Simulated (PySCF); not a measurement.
**Telling isomers of C5H9NSi3 apart by NMR**

- geometry: GFN2-xTB
- σ from GIAO-PBE0/pcSseg-1
- code: PySCF 2.14
- isolated molecule, averaged over atoms made equivalent by symmetry, fast rotation or ring inversion, a single conformation, non-relativistic Hamiltonian

δ = σ(ref) − σ, references computed at the same level: TMS for ¹H (σref 31.72), ¹³C (σref 186.93). Where no couplings were computed, multiplicities follow the n + 1 count of equivalent neighbours, and m marks all less simple cases (inequivalent or close neighbours, rings, F or P nearby). Shifts are as computed. Against solution values, carbons near 30 ppm lie about +3 ppm off and those near 130 ppm about +5 ppm. Of 1309 compounds with measured shifts, 239 miss one by over three times the rms of a fit or turn the order of signals round; such compounds aren't used in these exercises.

(1) Tabulate the signals of `CC#C[Si]1(C#N)[SiH2]C[SiH2]1`, `CC#C[Si@@]1(C#N)C[SiH2][SiH2]1` and their relative energies.

(2) What is the quickest way to tell CC#C[Si]1(C#N)[SiH2]C[SiH2]1 from CC#C[Si@@]1(C#N)C[SiH2][SiH2]1?

Answers

(1) 
```tsv
SMILES	carbon types	δC	δH	E rel. (kcal/mol)
CC#C[Si]1(C#N)[SiH2]C[SiH2]1	3×C 1×CH2 1×CH3	123.1, 122.5, 77.6, 6.6, -9.4	4.89 (m, 2H), 4.80 (m, 2H), 2.18 (s, 3H), 0.78 (m, 1H), 0.72 (m, 1H)	1.8
CC#C[Si@@]1(C#N)C[SiH2][SiH2]1	3×C 1×CH2 1×CH3	125.5, 119.8, 81.7, 8.1, 6.3	4.66 (m, 1H), 4.58 (m, 1H), 4.57 (m, 1H), 4.55 (m, 1H), 2.18 (s, 3H), 1.33 (m, 1H), 1.14 (m, 1H)	0.0
```

Energies are electronic energies at PBE0/pcSseg-1 on these geometries, without zero-point or thermal terms, each for the one conformer computed, which needn't be the lowest.

(2) Both give the same number of carbon signals, with the same numbers of each carbon type, so the positions decide. The first has an sp3 CH2 bonded to 2 Si at -9.4 ppm, the second an sp3 CH2 bonded to 2 Si at 8.1 ppm. Their most deshielded carbons lie at 123.1 and 125.5 ppm.

Run times: of two timed runs behind this (PBE0/pcSseg-1 NMR shielding; inputs of 18 atoms), the shorter needed 56 s of wall time and the longer 83 s, on one thread of Arm Neoverse N1 or Arm Neoverse V2. The hosts were shared with other jobs, which can slow a run.
